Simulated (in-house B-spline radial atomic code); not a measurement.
**Db95+: [He] 2s2 2p6**

Level of theory: Dirac-Kohn-Sham LC-wPBE, spherical fractional occupations, Fermi nucleus of rms radius 5.95995 fm; calculated with an all-electron radial atomic-structure program (B-spline basis).

Effective charges: Z_r = [3n² - l(l+1)]/(2<r>) from the radius, Z_e = n√(-2ε) from the energy, and Slater's rules. Values are occupation-weighted means over j. An effective charge above Z reflects the relativistic contraction of the inner shells.

| shell | electrons | ε (eV) | <r> (bohr) | Z_r | Z_e | Slater |
| --- | --- | --- | --- | --- | --- | --- |
| 1s | 2 | -172200 | 0.01105 | 135.75 | 112.50 | 104.70 |
| 2s | 2 | -42172 | 0.0449 | 133.63 | 111.35 | 100.85 |
| 2p | 6 | -36227 | 0.04324 | 115.64 | 103.20 | 100.85 |

The least bound orbital is 2p3/2 at -33620 eV, and it is also the most diffuse (<r> = 0.04715 bohr).

Spin-orbit splittings of the orbital energies (j = l + 1/2 above j = l - 1/2 when positive): 2p 7810 eV.

For the 1s electron the small component carries 17.5 % of the norm, the zero-frequency Breit interaction raises the level by 760.1 eV, self-energy by 617.9 eV, and vacuum polarisation lowers it by 191.6 eV.

The density falls to 0.001 bohr⁻³ at 0.2247 bohr; Σ<r²> = 0.019336 bohr² gives, by the non-relativistic formula and without the paramagnetism of open shells, a Langevin diamagnetic susceptibility of -0.01531×10⁻⁶ cm³/mol.

Timing: the calculation behind this took 0.63 s of wall time on one thread (processor not recorded).
